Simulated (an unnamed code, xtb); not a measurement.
One start relaxed at several levels (xtb for GFN2-xTB, else the unnamed code in def2-TZVP; the unnamed code runs restricted): SiCF4, start arrangement: two intended bridges, planar ring.

```xyz
6

Si    -0.3714    -0.7872    -0.8286
C      0.4074     0.8636     0.9090
F     -0.8905    -1.8877    -1.9869
F      0.8184     1.7348     1.8260
F     -0.0509     0.9986    -0.8414
F      0.0869    -0.9222     0.9218
```
Charge 0, spin multiplicity 1.

Saddle points are followed down their imaginary modes. Bonds are judged by distance (1.2 times the sum of covalent radii, 1.32 for bridging hydrogen, 1.5 where pieces are held stiffly; atoms across a flat four-ring of two O, N, S or halogen bridges, and doubly bridged s-block atoms, are not joined).

```
level              first stationary point  lowering from it (kcal/mol)                                                                                                   final structure  point group  C–F bonds (Å)  F–Si bonds (Å)  lowest mode (cm⁻¹)  rough cost (core-s, shared machine)
----------  -----------------------------  ---------------------------  ----------------------------------------------------------------------------------------------------------------  -----------  -------------  --------------  ------------------  -----------------------------------
GFN2-xTB                          minimum                          0.0  three-dimensional, 5 bonds (1 C with 2 neighbours, 4 F with 1 neighbour, 1 Si with 4 neighbours) F[C][Si](F)(F)F           Cs          1.297  1.583 to 1.588                  60                                    -
PBE-D3(BJ)  first-order saddle, 203i cm⁻¹                         19.8                                                                                                               [?]           Cs            [?]             [?]                  16                                  500
```

Estimate the withheld PBE-D3(BJ) entries.


- PBE-D3(BJ), final structure: complex of F2Si + CF2 (closest contact C···F 3.2 Å)
- PBE-D3(BJ), C–F bonds (Å): 1.319
- PBE-D3(BJ), F–Si bonds (Å): 1.623 to 1.627

GFN2-xTB: Another start of this set ends 4.56 kcal/mol lower at this level (FC(F)=[Si](F)F; Cs).
GFN2-xTB: The run left the plane of its flat start without a push: numerical noise or an electronic solution of lower symmetry broke it.
GFN2-xTB: The multiplicity was held at 1; other spin states were not compared, and one may lie lower.
PBE-D3(BJ): Another start of this set ends 33.1 kcal/mol lower at this level (F[C][Si](F)(F)F; Cs).
PBE-D3(BJ): At the first point: The run left the plane of its flat start without a push: numerical noise or an electronic solution of lower symmetry broke it.
PBE-D3(BJ): At the end point: Distances between the pieces and their soft modes are only loosely converged.
